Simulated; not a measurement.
Pulling on the Be1–Cl3 bond in BeClF (SMILES [F][Be][Cl]) (multiplicity 1 held, fragments rigid). Energies count from the point at 1.810 Å.
Geometry at that point (charge 0, multiplicity 1):
```xyz
3

Be     0.00000     0.00000    -0.61301
F      0.00000     0.00000    -1.98830
Cl     0.00000     0.00000     1.19687
```

Restricted levels (R-, RO-) in cc, def2 and unpolarised 6-31G sets keep to the state of the molecule at rest. Unrestricted levels (U-) break spin symmetry where that is lower. Curves can end on different states.

Frozen-core correlation.

Programs: an electronic-structure code (Gaussian basis) for Hartree–Fock, density functionals and correlated methods.

### Question
One of these levels gives 2.976 eV for the energy at R = 5.792 Å. Which?
A. U-PBE/aug-cc-pV(T+d)Z
B. R-CCSD(T)/aug-cc-pV(T+d)Z
C. R-B3LYP/aug-cc-pV(T+d)Z

### Answer
B, R-CCSD(T)/aug-cc-pV(T+d)Z. The others give 5.215 (U-PBE/aug-cc-pV(T+d)Z), 6.189 (R-B3LYP/aug-cc-pV(T+d)Z). The low R-CCSD(T) value is a failure of the method and not the bond's true energy: this far out, coupled cluster on a closed-shell reference breaks down (T1 = 0.16) and the perturbative triples pull the energy far too low.

Doubts at one or more of the structures used: a spin-contaminated determinant (U-PBE/aug-cc-pV(T+d)Z); a restricted determinant that unrestricted orbitals would lower (R-B3LYP/aug-cc-pV(T+d)Z, R-CCSD(T)/aug-cc-pV(T+d)Z); other coupled-cluster roots lie near (R-CCSD(T)/aug-cc-pV(T+d)Z); T1 above 0.05 (R-CCSD(T)/aug-cc-pV(T+d)Z).

The program is an electronic-structure code.
